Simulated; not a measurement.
C2H5IOSi can be A, `[SiH3][C@H]1O[C@@H]1I`, or B, `C[Si@H]1O[C@@H]1I`.

Calculated with an electronic-structure code (gas phase, PBE0-D4/def2-TZVP geometries, no zero-point term in ΔE). CCSD(T)/CBS adds triple-zeta CCSD(T) − MP2 to the extrapolated MP2 energy (def2 sets, frozen cores). DFT in def2-TZVPP. B3LYP here is the variant with VWN-RPA as its local correlation; programs differ in this. def2 core potentials past Kr. For I outer-core shells are correlated without core-valence functions, which leaves a few kJ/mol of doubt a bond.

(1) Which isomer does CCSD(T)/CBS put lower? Give the gap. (Best estimate.)

(2) Give E(B) − E(A) in kJ/mol with MP2/def2-TZVPP, B3LYP, B3LYP-D4, CCSD(T)/def2-TZVPP, PBE0-D4, r2SCAN-D4, ωB97M-V. (Estimate.)

Largest T1 diagnostic: 0.012.

Results:

(1) The program gave: B, by 153.1 kJ/mol.

(2) The program gave: MP2/def2-TZVPP -153.2, B3LYP -149.0, B3LYP-D4 -149.1, CCSD(T)/def2-TZVPP -146.5, PBE0-D4 -147.2, r2SCAN-D4 -154.5, ωB97M-V -151.6. None reverses the order clearly.

In def2-TZVPP, CCSD(T) changes the Hartree–Fock value by −7.6 kJ/mol (the triples alone add −0.5 kJ/mol) and MP2 changes it by −14.3 kJ/mol.

Wall times of runs on species here (10 atoms): PBE0-D4/def2-TZVPP single point (2 runs), 1.2 to 3.6 s each; CCSD(T)/def2-TZVPP single point (2 runs), 74 s to 4.6 min each. They ran on 4 threads of AMD EPYC 9R45 or Arm Neoverse V1. The hosts were shared, and the program was a development build.
